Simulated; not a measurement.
Species: Lr58+. Configuration: [Kr] 4d9. All-electron calculation, scalar-relativistic Kohn-Sham, PBE, spin-unpolarised, spherical densities, point nucleus. Program: a radial shooting solver on a logarithmic mesh with Libxc functionals.

Normalised radial functions P(r) = r R(r), r in bohr:

r              2p      3d
0.0008839  0.0502  0.0001
0.0009966  0.0605  0.0002
0.001124   0.0729  0.0003
0.001267   0.0878  0.0003
0.001429   0.1056  0.0005
0.001598   0.1256  0.0006
0.001802   0.1510  0.0009
0.002031   0.1815  0.0012
0.00229    0.2180  0.0016
0.002582   0.2615  0.0022
0.002911   0.3134  0.0030
0.003256   0.3707  0.0039
0.003672   0.4430  0.0054
0.00414    0.5285  0.0073
0.004668   0.6291  0.0100
0.005263   0.7469  0.0136
0.005934   0.8841  0.0185
0.00669    1.0429  0.0251
0.007483   1.2123  0.0333
0.008437   1.4180  0.0450
0.009513   1.6498  0.0606
0.01073    1.9077  0.0813
0.01209    2.1904  0.1088
0.01363    2.4949  0.1448
0.01525    2.7940  0.1882
0.0172     3.1231  0.2477
0.01939    3.4502  0.3239
0.02186    3.7614  0.4200
0.02465    4.0394  0.5399
0.02779    4.2650  0.6868
0.03108    4.4102  0.8508
0.03505    4.4774  1.0569
0.03951    4.4373  1.2940
0.04455    4.2800  1.5586
0.05023    4.0044  1.8434
0.05664    3.6206  2.1363
0.06335    3.1838  2.4018
0.07142    2.6617  2.6574
0.08053    2.1212  2.8588
0.0908     1.6021  2.9807
0.1024     1.1393  3.0012
0.1154     0.7573  2.9065
0.1301     0.4666  2.6953
0.1456     0.2751  2.4051
0.1641     0.1424  2.0212
0.1851     0.0663  1.6004
0.2086     0.0274  1.1861
0.2352     0.0099  0.8162
0.2652     0.0031  0.5168
0.2967     0.0009  0.3102
0.3345     0.0002  0.1623
0.3771     0.0000  0.0756
0.4252     0.0000  0.0309
0.4794     0.0000  0.0109
0.5406     0.0000  0.0033
0.6046     0.0000  0.0009
0.6817     0.0000  0.0002
0.7686     0.0000  0.0000
0.8667     0.0000  0.0000

2p: eigenvalue -26972 eV, 0 radial nodes, <r> = 0.0463 bohr, 90 % of the charge inside 0.0760 bohr. 3d: eigenvalue -8040.2 eV, 0 radial nodes, <r> = 0.119 bohr, 90 % of the charge inside 0.183 bohr.

Time and hardware: the calculation behind this took 0.11 s of wall time on one thread (processor not recorded).
